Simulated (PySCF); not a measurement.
Compound: cis-RuCl2(CO)4, C₄Cl₂O₄Ru (singlet state).
Geometry (PBE0-D3(BJ)/def2-SVP, Å), atoms numbered from 1 in this order:
```
atom  x, y, z in Å
Ru1    0.115   -0.009    0.107
Cl2    0.115   -0.012    2.508
C3     0.217   -0.007   -1.795
O4     0.301   -0.005   -2.928
Cl5    2.516   -0.035    0.052
C6    -1.784    0.010    0.248
O7    -2.915    0.023    0.354
C8     0.318    1.936    0.292
O9     0.494    3.039    0.457
C10    0.282   -1.960    0.287
O11    0.438   -3.066    0.449
```

The closed-shell ground state was solved at several levels (PySCF, density fitting, gas phase). Atoms past krypton carry effective core potentials; spin–orbit coupling is left out.

```csv
level,basis functions,total energy (Eh),HOMO (eV),LUMO (eV),gap (eV),dipole (D)
wB97X-D/pcSseg-1 (def2-TZVP on Ru),224,-1468.5871,-9.73,-0.93,8.80,5.50
PBE0/pcSseg-1 (def2-TZVP on Ru),224,-1467.9320,-7.89,-2.67,5.22,5.14
```

Q: Estimate the row for CAM-B3LYP/def2-SVPD, a basis of 260 functions; the other rows only guide the guess.

A: Total energy -1467.9921 Eh, HOMO -9.23 eV, LUMO -1.62 eV, gap 7.61 eV, dipole 5.39 D.

Q: Over all these levels, which gives the widest orbital gap and which the narrowest?

A: wB97X-D/pcSseg-1 (def2-TZVP on Ru) (range-separated hybrid) has the widest, 8.80 eV, and PBE0/pcSseg-1 (def2-TZVP on Ru) (global hybrid, 25 % exact exchange) the narrowest, 5.22 eV. The two share the basis. From the narrowest to the widest the HOMO moves by -1.84 eV and the LUMO by +1.74 eV.

Q: How far do the dipole and the HOMO energy spread over the levels?

A: The dipole runs from 5.14 to 5.50 D (mean 5.34 D) and the HOMO from -9.73 to -7.89 eV.

Note: wB97X-D ran without an empirical dispersion term, which enters the total energy and its gradient alone.

Wall times with 11 atoms in the input: wB97X-D/pcSseg-1 Ru:def2-TZVP NMR shielding, 2.4 min; PBE0/pcSseg-1 Ru:def2-TZVP NMR shielding, 2.5 min; TDDFT CAM-B3LYP/def2-SVPD, 4.9 min. They ran on one thread of Intel Xeon at 2.5 GHz. This isn't a like-for-like benchmark. The hosts were shared with other jobs.
